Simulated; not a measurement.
Gas-phase reaction R1 + 0.5 R2 → P1, each structure at its B3LYP-D3(BJ)/def2-TZVP stationary point, reached from a drawn start (curvature not checked).
R1: O2Sn (SMILES [O]=[Sn]=[O]), charge 0, multiplicity 1.
P1, O3Sn (SMILES [O]=[Sn]1[O][O]1) (charge 0, multiplicity 1, Z-matrix in Å and degrees):
```
Sn
O 1 1.8210
O 1 1.9568 2 155.69
O 3 1.6118 1 65.68 2 180.00
```
R2, O2 (SMILES O=O) (charge 0, multiplicity 3):
| atom | x (Å) | y (Å) | z (Å) |
|---|---|---|---|
| O | 0.0000 | 0.0000 | 0.6022 |
| O | 0.0000 | 0.0000 | -0.6022 |

P less R. No zero-point or thermal terms; singlets are restricted closed shells; open shells are unrestricted; no spin–orbit coupling.

Frozen-core correlation throughout. In cc and def2 sets filled d and f shells under p-block atoms count as core. CBS(a, b) extrapolates the correlation energy as X⁻³ and adds the Hartree–Fock energy of set b.

Programs: an electronic-structure code (Gaussian basis) for Hartree–Fock, density functionals and correlated methods. No computed number here is a measurement. Elements past Kr take the def2 small-core potentials, without spin–orbit coupling.

Question: Give the reaction energy at the level CCSD(T)/CBS(def2-TZVPP, def2-QZVPP).

Answer: 18.1 kcal/mol

Question: Estimate the reaction energy that MP2/CBS(def2-TZVPP, def2-QZVPP) returns for this input.

Answer: 20.5 kcal/mol

Question: Predict the reaction energy from B2PLYP/def2-TZVPP.

Answer: 25.7 kcal/mol

The program is an electronic-structure code.
